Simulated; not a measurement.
Question: Coherent X-ray form factor from a spherical all-electron density. Calculated with a radial shooting solver on a logarithmic mesh with Libxc functionals: Dirac Kohn-Sham, relativistic LDA (MacDonald-Vosko exchange, VWN5 correlation), spin-unpolarised, spherical densities, finite nucleus; Fermi nuclear charge, rms radius of each element as measured or else 0.836 A^(1/3) + 0.57 fm.

sin(theta)/lambda (1/angstrom)  f0 (electrons)
0.05                                    83.558
0.1                                     82.269
0.15                                    80.232
0.2                                     77.594
0.25                                    74.530
0.3                                     71.215
0.4                                     64.431
0.5                                     58.108
0.6                                     52.595
0.8                                     43.888
1                                       37.376
1.25                                    31.085
1.5                                     26.077
2                                       18.951

The species is in the configuration that NIST lists as its ground one. Which atom or ion scatters so?

Answer: The curium ion Cm12+, [Hg] 5f2 6p2. Extrapolating in s^2 from the first two rows gives f0(0) = 84.0, near the electron count 84; among species with that count, the fall with angle is slower the higher Z, and the table is that of Z = 96; from so few rows the species is fixed only to a neighbour or two.

Time and hardware: the run behind this took 0.19 s of wall time on one thread (processor not recorded).
